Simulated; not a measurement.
A nudged elastic band was laid between two geometries of CH₅BSSe₂ (10 atoms, charge 0, multiplicity 1).

The calculation used RKS B3LYP-D4/def2-SVP.

* movable images: 9
* climbing image: yes
* spring: 5.0 eV/Å²
* optimiser: quadratic models (default)
* start path: through a guess of the saddle point
* force threshold: 0.05 eV/Å
* iteration limit: 49
* end points: relaxed

Image 0:

```xyz
10
Properties=species:S:1:pos:R:3
B -0.345 0.238 1.713
C -0.162 -0.540 0.370
S 1.402 0.512 0.507
Se -1.349 -0.152 -1.099
Se -0.200 -1.122 -2.922
H -0.015 -0.299 2.740
H -0.977 1.265 1.722
H 0.165 -1.585 0.382
H 0.918 1.581 -0.170
H 0.647 0.051 -3.240
```

Image 10:

```xyz
10
Properties=species:S:1:pos:R:3
B -0.382 0.152 1.709
C -0.040 -0.371 0.275
S 1.429 0.721 0.737
Se -1.138 0.207 -1.202
Se 0.257 -0.205 -3.065
H -0.102 -0.541 2.655
H -1.084 1.124 1.835
H 0.354 -1.384 0.142
H 0.942 1.859 0.187
H -0.153 -1.613 -3.271
```

(1) What changes between the two ends?

(2) Give the energies along the band, and the barrier.

(3) What is the geometry of the highest image?

(4) What are the harmonic wavenumbers there?

## Answers

(1) No bond is made or broken. The dihedral C2–Se4–Se5–H10 goes from -87 to 87°.

(2) The run converged. The highest image is number 5 of 0 to 10, 6.0 kcal/mol above the ends, which have the same energy within 2 meV. A vibrational analysis at the climbing image gives one clearly imaginary mode, 297i cm⁻¹: a first-order saddle point.

| image | path coordinate (Å) | energy (kcal/mol) | dihedral C2–Se4–Se5–H10 (°) |
| --- | --- | --- | --- |
| 0 | 0.00 | 0.0 | -87 |
| 1 | 0.37 | 0.3 | -76 |
| 2 | 0.74 | 1.2 | -62 |
| 3 | 1.11 | 2.7 | -44 |
| 4 | 1.48 | 4.8 | -22 |
| 5 | 1.85 | 6.0 | 1 |
| 6 | 2.25 | 4.8 | 26 |
| 7 | 2.66 | 2.7 | 49 |
| 8 | 3.06 | 1.1 | 66 |
| 9 | 3.46 | 0.2 | 80 |
| 10 | 3.86 | 0.0 | 87 |

(3) 
```xyz
10
Properties=species:S:1:pos:R:3
B -0.296 0.193 1.653
C -0.193 -0.449 0.228
S 1.340 0.663 0.373
Se -1.498 0.024 -1.089
Se -0.282 -0.512 -3.123
H 0.133 -0.437 2.587
H -0.967 1.180 1.817
H 0.177 -1.475 0.127
H 0.768 1.753 -0.192
H 0.900 -0.989 -2.378
```

(4) 297i, 59, 108, 210, 240, 282, 294, 446, 538, 591, 707, 716, 803, 918, 944, 1003, 1080, 1172, 1205, 2412, 2561, 2653, 2660, 3151 cm⁻¹.

The run took 8.9 min on 2 threads of Intel(R) Xeon(R) Platinum 8488C (Sapphire Rapids) (shared host), peak memory 0.46 GiB.
